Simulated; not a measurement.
The numbers below are computed, except where a source is named.
Species: Rg I. Configuration: [Rn] 5f14 6d10 7s1 (a chosen configuration; the ground configuration is not known). Level of theory: scalar-relativistic Kohn-Sham, r2SCAN, spin-unpolarised, spherical densities, finite nucleus; meta-GGA in the generalised Kohn-Sham scheme; Fermi nuclear charge, rms radius 6.05 fm (estimated from 0.836 A^(1/3) + 0.57 fm) (a radial shooting solver on a logarithmic mesh with Libxc functionals).

Normalised radial functions P(r) = r R(r), r in bohr:

r               5p       5f       6p
0.0005249   0.0049   0.0000   0.0022
0.0007172   0.0079   0.0000   0.0035
0.0009797   0.0128   0.0000   0.0056
0.001338    0.0204   0.0000   0.0089
0.001829    0.0326   0.0000   0.0143
0.002498    0.0516   0.0000   0.0226
0.003413    0.0810   0.0000   0.0354
0.004662    0.1251   0.0000   0.0548
0.00637     0.1888   0.0001   0.0826
0.008702    0.2747   0.0003   0.1202
0.01189     0.3786   0.0010   0.1655
0.01624     0.4791   0.0030   0.2093
0.02219     0.5265   0.0085   0.2296
0.03031     0.4411   0.0232   0.1914
0.04141     0.1490   0.0589   0.0625
0.05657    -0.3161   0.1372  -0.1411
0.07729    -0.6878   0.2839  -0.3001
0.1056     -0.5294   0.5001  -0.2210
0.1442      0.2763   0.7052   0.1386
0.1971      0.9801   0.7031   0.4220
0.2692      0.5157   0.2887   0.1504
0.3678     -0.8892  -0.4781  -0.4635
0.5025     -1.6720  -1.1533  -0.5085
0.6865     -1.1904  -1.2826   0.2796
0.9378     -0.4217  -0.9180   1.0116
1.281      -0.0734  -0.4530   1.0067
1.75       -0.0056  -0.1544   0.5547
2.391      -0.0001  -0.0350   0.1840
3.267      0.0000  -0.0048   0.0352
4.463      0.0000  -0.0003   0.0033
6.097      0.0000  0.0000   0.0001
8.329      0.0000  0.0000   0.0000

5p: eigenvalue -474.58 eV, 3 radial nodes at r = 0.0461, 0.132, 0.304 bohr, <r> = 0.534 bohr, 90 % of the charge inside 0.755 bohr. 5f: eigenvalue -64.002 eV, 1 radial node at r = 0.306 bohr, <r> = 0.730 bohr, 90 % of the charge inside 1.10 bohr. 6p: eigenvalue -57.417 eV, 4 radial nodes at r = 0.0459, 0.130, 0.291, 0.626 bohr, <r> = 1.20 bohr, 90 % of the charge inside 1.72 bohr.

Time and hardware: the calculation behind this took 0.17 s (wall time) on one thread (processor not recorded).
